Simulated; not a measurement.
Reactions of CH5AlBrNSi (`C=[N][AlH][SiH2]Br`).

Calculated with an electronic-structure code (gas phase, PBE0-D4/def2-TZVP geometries, no zero-point term in ΔE). CBS: MP2 limit from def2 TZ/QZ plus the TZ coupled-cluster correction, frozen cores. This one scheme is used for every species. DFT in def2-TZVPP. For Br outer-core shells are correlated without core-valence functions, which leaves a few kJ/mol of doubt a bond. Scalar relativity is left out up to krypton. One conformer a species, not always the lowest. Close contacts that the SMILES don't draw, and that count in the energies: Br···Al 2.67 Å in `[CH3][AlH][SiH2]Br`.

```tsv
reaction	CCSD(T)/CBS(def2) (kJ/mol)
`C=[N][AlH][SiH2]Br` + `[NH2][AlH2]` → `[AlH2][NH][SiH2]Br` + `C=[N][AlH2]`	-59
`C=[N][AlH][SiH2]Br` + `C1=CN1` → `Br[SiH2]C1=CN1` + `C=[N][AlH2]`	-24
`C=[N][AlH][SiH2]Br` + `CCCCl` → `ClC[SiH2]Br` + `C=[N][AlH][CH2]C`	3
`C=[N][AlH][SiH2]Br` + HBr → `Br[SiH2]Br` + `C=[N][AlH2]`	-82
`C=[N][AlH][SiH2]Br` + `[CH3][AlH2]` → `[CH3][AlH][SiH2]Br` + `C=[N][AlH2]`	?
`C=[N][AlH][SiH2]Br` + `C=O` → `O=C[SiH2]Br` + `C=[N][AlH2]`	?
```

(1) Fill in the missing values. (Best estimate.)

Largest T1 diagnostic: 0.015, for `C=O`.

Answers

(1) The program gave: `C=[N][AlH][SiH2]Br` + `[CH3][AlH2]` → `[CH3][AlH][SiH2]Br` + `C=[N][AlH2]`: -3.4 kJ/mol; `C=[N][AlH][SiH2]Br` + `C=O` → `O=C[SiH2]Br` + `C=[N][AlH2]`: +29.1 kJ/mol.

Wall times of runs on species here (2 to 13 atoms): PBE0-D4/def2-TZVPP single point (15 runs), 0.35 to 6 s each; CCSD(T)/def2-TZVPP single point (15 runs), 0.89 s to 7.6 min each. They ran on 2 to 4 threads of various AMD EPYC and Arm Neoverse processors (where recorded). Some hosts were shared with other jobs. The program was a development build.
